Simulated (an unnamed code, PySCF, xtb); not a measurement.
Gas-phase reaction R1 → P1 + P2, each structure at its B3LYP-D3(BJ)/def2-SVP stationary point, reached from a drawn start (curvature not checked).
R1, C5H10O4 (SMILES COC(=O)OCC(C)O) (charge 0, multiplicity 1):
```csv
atom,x (Å),y (Å),z (Å)
C,3.6796,0.1580,-0.6616
O,2.3597,0.5172,-1.0586
C,1.4618,0.5719,-0.0698
O,1.6873,0.3436,1.0906
O,0.2932,0.9550,-0.5985
C,-0.8609,0.8573,0.2339
C,-1.6805,-0.3614,-0.1624
C,-2.9910,-0.4255,0.6178
O,-0.8642,-1.4920,0.0851
H,4.0843,0.8817,0.0624
H,3.6923,-0.8409,-0.1998
H,4.2835,0.1605,-1.5774
H,-0.5525,0.7813,1.2869
H,-1.4450,1.7764,0.0809
H,-1.8990,-0.2739,-1.2460
H,-3.5680,-1.3182,0.3281
H,-3.6215,0.4572,0.4245
H,-2.7896,-0.4881,1.6988
H,-1.2693,-2.2604,-0.3349
```
P1, C4H6O3 (SMILES CC1COC(=O)O1) (charge 0, multiplicity 1):
```xyz
13

C      1.52662     0.20513     0.37761
C      0.35920    -0.00045    -0.57155
C     -0.64938    -1.07125    -0.11514
O     -1.67351    -0.30645     0.51170
C     -1.58943     0.99143     0.11891
O     -2.38488     1.83528     0.37884
O     -0.46173     1.17666    -0.61192
H      1.16545     0.35393     1.40763
H      2.11046     1.08867     0.08198
H      2.18941    -0.67451     0.36377
H      0.71568    -0.18646    -1.59538
H     -1.07880    -1.63388    -0.96036
H     -0.22919    -1.77810     0.61410
```
P2, CH4O (SMILES CO) (charge 0, multiplicity 1):
```xyz
6

C     -0.34692     0.00376     0.01367
O      0.92071    -0.44430    -0.40077
H     -0.51001    -0.09410     1.10634
H     -1.10163    -0.62153    -0.48803
H     -0.55170     1.05731    -0.26598
H      1.58934     0.09887     0.03467
```

P less R. No zero-point or thermal terms. One arrangement of each flexible species, with no search for the lowest.

Run with the unnamed code with Gaussian orbitals; PySCF for the D3/D4 terms; xtb for the GFN methods. All values are computed, each at the level named.

One of these levels gives 54.3 kJ/mol for the reaction energy. Name it.
(A) GFN2-xTB
(B) SVWN5/def2-TZVPP
(C) HF/cc-pVTZ
(D) PBE-D3(BJ)/def2-TZVPP

B, SVWN5/def2-TZVPP. The others give 18.9 (GFN2-xTB), 27.5 (HF/cc-pVTZ), 30.2 (PBE-D3(BJ)/def2-TZVPP)
